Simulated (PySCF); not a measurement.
# Pu⁶⁷⁺: ionisation energy

Pu⁶⁷⁺ [Ar] 3d9 [3d3/2^4 3d5/2^5, M_J = 5/2] → Pu⁶⁸⁺ [Ar] 3d8 [3d3/2^4 3d5/2^4, M_J = 4], as a difference of total energies. All numbers are calculated (PySCF 2.14, the two-component X2C-1e Hamiltonian, in an even-tempered Gaussian basis (15 s from 23 bohr⁻², ratio 2.8; 13 p from 30 bohr⁻², ratio 2.8; 8 d from 30 bohr⁻², ratio 2.8; 3 f from 110 bohr⁻², ratio 3)). Correlated levels: [Ne] frozen; the 72 highest virtual spinors dropped. "Screened" scales the spin-orbit matrix elements by Boettger's factors to mimic the two-electron term; Breit and QED terms are absent.

```json
{"method": "GHF (spin-free)", "ionisation energy (eV)": "8079.7"}
{"method": "GMP2 (spin-free)", "ionisation energy (eV)": "8081.1"}
{"method": "GHF (screened spin-orbit)", "ionisation energy (eV)": "7996.1"}
{"method": "GMP2 (screened spin-orbit)", "ionisation energy (eV)": "7997.6"}
```

Breit and QED terms and the two-electron picture change are absent.

The spin-free rows relax to the high-spin LS determinant and lack the spin-orbit shift.

The labels give the starting determinants; with spin-orbit coupling the two ends relaxed to ⟨J²⟩ = 8.75, ⟨L²⟩ = 6.19, ⟨S²⟩ = 0.94 and ⟨J²⟩ = 20.00, ⟨L²⟩ = 13.51, ⟨S²⟩ = 1.85.

For comparison: 7990 ± 40 eV (theoretical estimate listed by NIST; NIST Atomic Spectra Database, ionization energies).
